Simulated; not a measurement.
The numbers below are computed, except where a source is named.
All-electron atom: Cl III in [Ne] 3s2 3p3. Level of theory: scalar-relativistic Kohn-Sham, LDA (Slater exchange, Perdew-Wang correlation), spin-unpolarised, spherical densities, point nucleus (a radial shooting solver on a logarithmic mesh with Libxc functionals).

Local quantities along the radius. ELF = 1/(1 + alpha^2) is the electron localisation function; alpha = (tau - tau_W)/tau_unif compares the Pauli kinetic energy density with that of the uniform gas. tau is taken from the large components.

```
   r/bohr * ELF (the largest magnitude, 1, reaches the edge; | marks zero)
 0.006545 |                                                      *
 0.008523 |                                                      *
  0.01101 |                                                      *
  0.01434 |                                                      *
  0.01867 |                                                      *
  0.02431 |                                                      *
  0.03165 |                                                      *
  0.04121 |                                                      *
  0.05366 |                                                     *
  0.06988 |                                                   *
  0.09099 |                                          *
   0.1175 |                     *
    0.153 |            *
   0.1993 |                    *
   0.2595 |                                      *
   0.3379 |                                              *
     0.44 |                                              *
   0.5729 |                                *
    0.746 |      *
   0.9714 |           *
    1.255 |                                         *
    1.634 |                                              *
    2.128 |                                       *
     2.77 |                   *
    3.607 |  *
    4.697 *
    6.116 *
```

On this mesh the ELF has minima near r = 0.15, 0.85 bohr, which separate the shells, and maxima near 0.38 (0.86), 1.6 (0.85).

Self-consistent cycle (total energy in hartree, residual of the potential): 1: -457.680132, 4e+00; 2: -458.331964, 2e+00; 3: -458.664661, 1e-01; 4: -458.665439, 6e-02; 5: -458.665701, 5e-03; 6: -458.665706, 6e-04; 7: -458.665706, 1e-04; 8: -458.665706, 6e-06; 9: -458.665706, 3e-06; 10: -458.665706, 2e-06; 11: -458.665706, 8e-07; 12: -458.665706, 1e-09.

Run time: the calculation behind this took 0.08 s (wall time) on one thread (processor not recorded).
